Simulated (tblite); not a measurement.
Compound: C2H3BFS2 (doublet state).
Numbering: `[F:1][B:2]1[S:3][CH:4][CH2:5][S:6]1` (hydrogens: H7 on C4; H8, H9 on C5)

Computed with GFN2-xTB (tblite), gas phase: L-BFGS steps from a force-field or distance-geometry start until the largest atomic force falls under 0.01 eV/Å.

Step 13: E = -497.4623 eV
```
atom  x, y, z in Å  |  force x, y, z in eV/Å
F1      2.8044   -0.1757    0.8365   -0.354   0.066   0.329
B2      1.4936   -0.0570    0.6649    0.744   0.289  -0.379
S3      0.8814    1.4817   -0.1552    0.314   0.090   0.031
C4     -0.5714    0.7784   -0.7451    0.170  -0.322   0.082
C5     -1.0415   -0.3856   -0.0094    0.023  -0.204   0.222
S6      0.3516   -1.3810    0.8243    0.048  -0.133  -0.171
H7     -0.7584    0.9937   -1.7825   -0.279  -0.139   0.116
H8     -1.5844   -1.1463   -0.5635   -0.248   0.286  -0.143
H9     -1.5619   -0.1023    0.9046   -0.417   0.068  -0.087
```

Step 14: E = -497.4994 eV
```
atom  x, y, z in Å  |  force x, y, z in eV/Å
F1      2.8034   -0.1720    0.8783   -0.420   0.136   0.220
B2      1.4986   -0.0486    0.6496    0.782  -0.059  -0.142
S3      0.8996    1.4784   -0.1710    0.108   0.033  -0.078
C4     -0.5597    0.7693   -0.7524    0.085  -0.342   0.106
C5     -1.0474   -0.3855   -0.0103    0.195  -0.296   0.177
S6      0.3721   -1.4005    0.8167   -0.153   0.275  -0.337
H7     -0.7911    1.0060   -1.7791   -0.178  -0.151   0.221
H8     -1.6018   -1.1440   -0.5665   -0.129   0.401  -0.028
H9     -1.5602   -0.0971    0.9093   -0.291   0.004  -0.139
```

Step 15: E = -497.5316 eV
```
atom  x, y, z in Å  |  force x, y, z in eV/Å
F1      2.8037   -0.1702    0.9097   -0.205   0.170   0.183
B2      1.5143   -0.0402    0.6368    0.460  -0.309  -0.024
S3      0.9142    1.4776   -0.1807   -0.063  -0.018  -0.187
C4     -0.5486    0.7578   -0.7571    0.077  -0.327   0.259
C5     -1.0510   -0.3887   -0.0070    0.318  -0.277   0.114
S6      0.3883   -1.4089    0.8065   -0.279   0.518  -0.406
H7     -0.8175    1.0060   -1.7693   -0.117  -0.105   0.163
H8     -1.6185   -1.1343   -0.5726   -0.031   0.398   0.049
H9     -1.5714   -0.0931    0.9084   -0.162  -0.049  -0.152
```

Task: Estimate the geometry and energy of step 16. (The exact step hangs on the optimiser's Hessian estimate; all steps are aligned on step 15, rigid shifts and turns removed.)

Result: E = -497.5693 eV, largest force 0.793 eV/Å
```
atom  x, y, z in Å  |  force x, y, z in eV/Å
F1      2.8049   -0.1601    0.9850   -0.218   0.200   0.065
B2      1.5366   -0.0372    0.6256    0.282  -0.422   0.064
S3      0.9382    1.4652   -0.2158   -0.181  -0.141  -0.221
C4     -0.5353    0.7371   -0.7670   -0.017  -0.077  -0.100
C5     -1.0438   -0.4006   -0.0044    0.227  -0.184   0.119
S6      0.4056   -1.4191    0.7744   -0.320   0.618  -0.381
H7     -0.8781    1.0251   -1.7603    0.106  -0.204   0.563
H8     -1.6480   -1.1181   -0.5750    0.118   0.357   0.144
H9     -1.5668   -0.0864    0.9121    0.004  -0.148  -0.254
```

The energy changes by -0.0377 eV. The first-order estimate −F·Δx gives -0.0563 eV and the mean of the old and new forces, exact on a quadratic surface, -0.0370 eV. The step makes an angle of 69° with the force vector and moves no atom by more than 0.076 Å.

The cost below is that of the whole relaxation. On one thread of an Arm Neoverse V1 (shared host), this took 0.32 s wall.
